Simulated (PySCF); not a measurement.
CN, charge +1, singlet, geometry from GFN2-xTB (a state made from the parent by changing its charge); MP2/6-31G (PySCF).

PySCF was given this input:
```python
from pyscf import gto, scf, mp

mol = gto.M(
    atom='''
C    -0.000000   -0.000000   -0.593373
N     0.000000    0.000000    0.508605
''',
    basis='6-31g',
    charge=1,
    spin=0,
    verbose=4,
)

mf = scf.RHF(mol)
mf.kernel()

pt = mp.MP2(mf)
pt.kernel()
print('E(MP2) = %.10f' % pt.e_tot)
```

What the program printed (banner, timings and long lists left out):

```
PySCF version 2.14.0

[INPUT] verbose = 4
[INPUT] num. atoms = 2
[INPUT] num. electrons = 12
[INPUT] charge = 1
[INPUT] spin (= nelec alpha-beta = 2S) = 0
[INPUT] symmetry False subgroup None
[INPUT] Mole.unit = angstrom
[INPUT] Symbol           X                Y                Z      unit          X                Y                Z       unit  Magmom
[INPUT]  1 C      0.000000000000   0.000000000000  -0.593373000000 AA    0.000000000000   0.000000000000  -1.121312459712 Bohr   0.0
[INPUT]  2 N      0.000000000000   0.000000000000   0.508605000000 AA    0.000000000000   0.000000000000   0.961124155584 Bohr   0.0

nuclear repulsion = 20.1686810976626
number of shells = 10
number of NR pGTOs = 44
number of NR cGTOs = 18
basis = 6-31g
ecp = {}

******** <class 'pyscf.scf.hf.RHF'> ********
method = RHF
initial guess = minao
damping factor = 0
level_shift factor = 0
DIIS = <class 'pyscf.scf.diis.CDIIS'>
diis_start_cycle = 1
diis_space = 8
diis_damp = 0
SCF conv_tol = 1e-09
SCF conv_tol_grad = None
SCF max_cycles = 50
direct_scf = True
direct_scf_tol = 1e-13
Set gradient conv threshold to 3.16228e-05
Initial guess from minao.
init E= -92.3859010222851
  HOMO = -0.412104494130774  LUMO = -0.2817586741031  gap/eV = 3.54689
cycle= 1 E= -91.4375851524149  delta_E= 0.948  |g|= 0.579  |ddm|= 1.67
  HOMO = -1.02114937567005  LUMO = -0.636005383427443  gap/eV = 10.48030
cycle= 2 E= -91.4713166994349  delta_E= -0.0337  |g|= 0.579  |ddm|= 0.836
  HOMO = -1.00224651756698  LUMO = -0.570550763140827  gap/eV = 11.74704
cycle= 3 E= -91.5367608642555  delta_E= -0.0654  |g|= 0.226  |ddm|= 0.477
  HOMO = -0.95330409093592  LUMO = -0.533549643975463  gap/eV = 11.42210
cycle= 4 E= -91.5476062631017  delta_E= -0.0108  |g|= 0.0296  |ddm|= 0.124
  HOMO = -0.951152261257365  LUMO = -0.529833980536862  gap/eV = 11.46465
cycle= 5 E= -91.5488234492597  delta_E= -0.00122  |g|= 0.0231  |ddm|= 0.0681
  HOMO = -0.94669282936226  LUMO = -0.530669030234582  gap/eV = 11.32058
cycle= 6 E= -91.5505053581028  delta_E= -0.00168  |g|= 0.00545  |ddm|= 0.17
  HOMO = -0.944644208549981  LUMO = -0.530271677887546  gap/eV = 11.27565
cycle= 7 E= -91.5506288216239  delta_E= -0.000123  |g|= 0.000835  |ddm|= 0.058
  HOMO = -0.944405498799358  LUMO = -0.530879658316273  gap/eV = 11.25261
cycle= 8 E= -91.5506293568703  delta_E= -5.35e-07  |g|= 0.000431  |ddm|= 0.00325
  HOMO = -0.94440829418915  LUMO = -0.530768138511851  gap/eV = 11.25572
cycle= 9 E= -91.5506293996063  delta_E= -4.27e-08  |g|= 8.53e-05  |ddm|= 0.000552
  HOMO = -0.94440868083996  LUMO = -0.530781055357496  gap/eV = 11.25538
cycle= 10 E= -91.5506294032748  delta_E= -3.67e-09  |g|= 8.28e-06  |ddm|= 0.000242
  HOMO = -0.944409796174893  LUMO = -0.530781975723468  gap/eV = 11.25539
cycle= 11 E= -91.5506294032881  delta_E= -1.33e-11  |g|= 1.73e-06  |ddm|= 1.38e-05
  HOMO = -0.944409704768577  LUMO = -0.530782110826753  gap/eV = 11.25538
Extra cycle  E= -91.5506294032876  delta_E= 4.97e-13  |g|= 2.35e-06  |ddm|= 2.43e-06
converged SCF energy = -91.5506294032876

******** <class 'pyscf.mp.mp2.RMP2'> ********
nocc = 6, nmo = 18
E(RMP2) = -91.8275460562902  E_corr = -0.276916653002616
E(SCS-RMP2) = -91.8216054752234  E_corr = -0.270976071935823
E_corr(same-spin) = -0.0707583596161346
E_corr(oppo-spin) = -0.206158293386482
E(MP2) = -91.8275460563
```
